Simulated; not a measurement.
Sr III, 36 electrons, occupied as [Kr]. Method: Dirac Kohn-Sham, OLYP, spin-unpolarised, spherical densities, finite nucleus; Fermi nuclear charge, rms radius 4.224 fm; computed with a radial shooting solver on a logarithmic mesh with Libxc functionals.

Normalised radial functions P(r) = r R(r) (large component), r in bohr:

r          3d5/2    5s1/2
0.00313   0.0000   0.0257
0.004141  0.0001   0.0323
0.005524  0.0002   0.0402
0.007367  0.0004   0.0491
0.009826  0.0009   0.0582
0.01311   0.0020   0.0663
0.01748   0.0046   0.0709
0.02331   0.0101   0.0686
0.03109   0.0218   0.0552
0.04114   0.0447   0.0277
0.05487   0.0903  -0.0159
0.07319   0.1741  -0.0683
0.09761   0.3163  -0.1106
0.1302    0.5337  -0.1143
0.1736    0.8214  -0.0550
0.2316    1.1310   0.0585
0.3089    1.3646   0.1648
0.4087    1.4107   0.1739
0.5451    1.2241   0.0405
0.7271    0.8634  -0.1725
0.9697    0.4784  -0.3075
1.293     0.1989  -0.2254
1.725     0.0571   0.0742
2.301     0.0101   0.4217
3.069     0.0010   0.6214
4.06      0.0000   0.5481
5.416     0.0000   0.2820
7.223     0.0000   0.0838
9.634     0.0000   0.0130

3d5/2: eigenvalue -142.24 eV, 0 radial nodes, <r> = 0.498 bohr, 90 % of the charge inside 0.807 bohr. 5s1/2 (empty): eigenvalue -14.206 eV, 4 radial nodes at r = 0.0499, 0.202, 0.577, 1.62 bohr, <r> = 3.55 bohr, 90 % of the charge inside 5.03 bohr.

Run time: the calculation behind this took 0.14 s of wall time on one thread (processor not recorded).
